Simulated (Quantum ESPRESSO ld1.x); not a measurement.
ld1.x (Quantum ESPRESSO 7.5) input

```
 &input
    zed=101.0,
    iswitch=1,
    rel=2,
    dft='RXC-VWN',
    config='[Hg] 5f1',
    rel_dist='energy',
    lsmall=.true.,
    prefix='ld1',
    max_out_wfc=37,
    file_charge='ld1.rho',
 /
```

Command: `OMP_NUM_THREADS=1 ld1.x < ld1.in > ld1.out`

It prints (banner and zero overlaps left out):

```
     Program LD1 v.7.5 starts

     --------------------------- All-electron run ----------------------------

     dirac relativistic calculation

     atomic number is101.00
     dft =RXC-VWN   lsd =0 sic =0 latt =0  beta=0.20 tr2=1.0E-14
     Exchange-correlation= RXC-VWN
                           (   3   2   0   0   0   0   0)
     mesh =2153 r(mesh) =  99.57185 a.u. xmin = -8.00 dx = 0.00800
     1 Ry =  13.60569312 eV, c = 137.03599908

     n l j   nl                  e(Ry)          e(Ha)          e(eV)
     Spin orbit split results
     1 0 0.5 1S 1( 2.00)    -10692.0101     -5346.0050   -145472.2078
     2 0 0.5 2S 1( 2.00)     -2100.1068     -1050.0534    -28573.4091
     2 1 0.5 2P 1( 2.00)     -2030.6863     -1015.3431    -27628.8946
     2 1 1.5 2P 1( 4.00)     -1585.1998      -792.5999    -21567.7425
     3 0 0.5 3S 1( 2.00)      -570.9435      -285.4717     -7768.0814
     3 1 0.5 3P 1( 2.00)      -539.7714      -269.8857     -7343.9646
     3 1 1.5 3P 1( 4.00)      -434.4053      -217.2027     -5910.3853
     4 0 0.5 4S 1( 2.00)      -177.3014       -88.6507     -2412.3083
     4 1 0.5 4P 1( 2.00)      -162.9467       -81.4734     -2217.0031
     4 1 1.5 4P 1( 4.00)      -134.0196       -67.0098     -1823.4289
     3 2 1.5 3D 1( 4.00)      -387.6748      -193.8374     -5274.5838
     3 2 2.5 3D 1( 6.00)      -367.4928      -183.7464     -4999.9947
     5 0 0.5 5S 1( 2.00)       -65.4691       -32.7345      -890.7525
     5 1 0.5 5P 1( 2.00)       -59.4141       -29.7070      -808.3700
     5 1 1.5 5P 1( 4.00)       -51.3139       -25.6569      -698.1608
     4 2 1.5 4D 1( 4.00)      -111.9901       -55.9951     -1523.7036
     4 2 2.5 4D 1( 6.00)      -106.8477       -53.4239     -1453.7373
     6 0 0.5 6S 1( 2.00)       -31.7832       -15.8916      -432.4319
     5 2 1.5 5D 1( 4.00)       -42.3649       -21.1824      -576.4035
     5 2 2.5 5D 1( 6.00)       -41.0484       -20.5242      -558.4915
     4 3 2.5 4F 1( 6.00)       -77.7430       -38.8715     -1057.7473
     4 3 3.5 4F 1( 8.00)       -76.2887       -38.1444     -1037.9608
     5 3 2.5 5F 1( 1.00)       -30.3273       -15.1636      -412.6233
     5 3 3.5 5F 1( 0.00)       -30.0258       -15.0129      -408.5221
     Averaged results
     1 0     1S 1( 2.00)    -10692.0101     -5346.0050   -145472.2078
     2 0     2S 1( 2.00)     -2100.1068     -1050.0534    -28573.4091
     2 1     2P 1( 6.00)     -1733.6953      -866.8477    -23588.1265
     3 0     3S 1( 2.00)      -570.9435      -285.4717     -7768.0814
     3 1     3P 1( 6.00)      -469.5274      -234.7637     -6388.2450
     4 0     4S 1( 2.00)      -177.3014       -88.6507     -2412.3083
     4 1     4P 1( 6.00)      -143.6619       -71.8310     -1954.6203
     3 2     3D 1(10.00)      -375.5656      -187.7828     -5109.8303
     5 0     5S 1( 2.00)       -65.4691       -32.7345      -890.7525
     5 1     5P 1( 6.00)       -54.0139       -27.0070      -734.8972
     4 2     4D 1(10.00)      -108.9047       -54.4523     -1481.7238
     6 0     6S 1( 2.00)       -31.7832       -15.8916      -432.4319
     5 2     5D 1(10.00)       -41.5750       -20.7875      -565.6563
     4 3     4F 1(14.00)       -76.9120       -38.4560     -1046.4407
     5 3     5F 1( 1.00)       -30.1550       -15.0775      -410.2798

     final scf error:  3.3E-15 reached in  35 iterations

     Etot =  -71225.434098 Ry,  -35612.717049 Ha, -969071.398888 eV

     Ekin =   92687.335975 Ry,   46343.667988 Ha, 1261075.449667 eV
     Encl = -186428.691757 Ry,  -93214.345878 Ha,-2536491.569366 eV
     Eh   =   23390.837281 Ry,   11695.418641 Ha,  318248.553938 eV
     Exc  =    -874.915597 Ry,    -437.457799 Ha,  -11903.833127 eV

     normalization and overlap integrals

     s(1S/1S) =  1.000000  <r> =   0.0118  <r2> =    0.0002  r(max) =   0.0068
     s(2S/2S) =  1.000000  <r> =   0.0488  <r2> =    0.0029  r(max) =   0.0418
     s(2P/2P) =  1.000000  <r> =   0.0390  <r2> =    0.0020  r(max) =   0.0299
     s(2P/2P) =  1.000000  <r> =   0.0505  <r2> =    0.0031  r(max) =   0.0392
     s(3S/3S) =  1.000000  <r> =   0.1277  <r2> =    0.0188  r(max) =   0.1192
     s(3P/3P) =  1.000000  <r> =   0.1193  <r2> =    0.0168  r(max) =   0.1100
     s(3P/3P) =  1.000000  <r> =   0.1398  <r2> =    0.0228  r(max) =   0.1291
     s(4S/4S) =  1.000000  <r> =   0.2747  <r2> =    0.0854  r(max) =   0.2631
     s(4P/4P) =  1.000000  <r> =   0.2716  <r2> =    0.0842  r(max) =   0.2589
     s(4P/4P) =  1.000000  <r> =   0.3104  <r2> =    0.1095  r(max) =   0.2967
     s(3D/3D) =  1.000000  <r> =   0.1198  <r2> =    0.0168  r(max) =   0.0992
     s(3D/3D) =  1.000000  <r> =   0.1257  <r2> =    0.0184  r(max) =   0.1040
     s(5S/5S) =  1.000000  <r> =   0.5476  <r2> =    0.3350  r(max) =   0.5320
     s(5P/5P) =  1.000000  <r> =   0.5609  <r2> =    0.3528  r(max) =   0.5406
     s(5P/5P) =  1.000000  <r> =   0.6316  <r2> =    0.4464  r(max) =   0.6095
     s(4D/4D) =  1.000000  <r> =   0.3032  <r2> =    0.1059  r(max) =   0.2828
     s(4D/4D) =  1.000000  <r> =   0.3142  <r2> =    0.1134  r(max) =   0.2920
     s(6S/6S) =  1.000000  <r> =   1.0056  <r2> =    1.1202  r(max) =   1.0009
     s(5D/5D) =  1.000000  <r> =   0.6682  <r2> =    0.5031  r(max) =   0.6344
     s(5D/5D) =  1.000000  <r> =   0.6882  <r2> =    0.5332  r(max) =   0.6550
     s(4F/4F) =  1.000000  <r> =   0.2952  <r2> =    0.1010  r(max) =   0.2429
     s(4F/4F) =  1.000000  <r> =   0.3003  <r2> =    0.1044  r(max) =   0.2468
     s(5F/5F) =  1.000000  <r> =   0.7669  <r2> =    0.6689  r(max) =   0.7096
     s(5F/5F) =  1.000000  <r> =   0.7762  <r2> =    0.6847  r(max) =   0.7210

     ------------------------ End of All-electron run ------------------------
```

Run on one thread of a shared host, so times are rough (Intel(R) Xeon(R) Processor @ 2.60GHz): 0.85 s of CPU time, 0.88 s wall, 35 iterations on 2153 mesh points.
